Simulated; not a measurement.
Rn2+, 84 electrons, occupied as [Xe] 4f12 5d10 6s2 6p6 (not the ground configuration). All-electron calculation, Dirac Kohn-Sham, PBEsol, spin-unpolarised, spherical densities, point nucleus; open shells are shared between the two j in proportion to 2j + 1. Program: a radial shooting solver on a logarithmic mesh with Libxc functionals.

Normalised radial functions P(r) = r R(r) (large component), r in bohr:

```
   r/bohr * 5p3/2, o 5d3/2 (the largest magnitude, 1.27, reaches the edge; | marks zero, & curves that meet)
 0.001658                             &
 0.002229                             &
 0.002997                             &
 0.004062                             o*
 0.005461                             o*
 0.007342                             o *
 0.009872                             o  *
  0.01327                             o   *
  0.01799                             |o   *
  0.02418                             | o    *
  0.03251                             |  o    *
  0.04371                             |    o *
  0.05877                             |  *   o
  0.07902                         *   |        o
   0.1071                   *         |        o
    0.144                   *         |   o
   0.1936                        o    *
   0.2603                 o           |            *
   0.3499                 o           |             *
   0.4704                           * |o
   0.6376       *                     |                o
   0.8572  *                          |                        o
    1.152           *                 |                   o
    1.549                      *      |          o
    2.083                            *|   o
    2.801                             *o
    3.796                             &
    5.103                             &
    6.861                             &
```

5p3/2: eigenvalue -158.01 eV, 3 radial nodes at r = 0.0678, 0.192, 0.458 bohr, <r> = 0.865 bohr, 90 % of the charge inside 1.23 bohr. 5d3/2: eigenvalue -83.959 eV, 2 radial nodes at r = 0.168, 0.465 bohr, <r> = 0.993 bohr, 90 % of the charge inside 1.45 bohr.

Cost: the run behind this needed 0.24 s on one thread (processor not recorded).
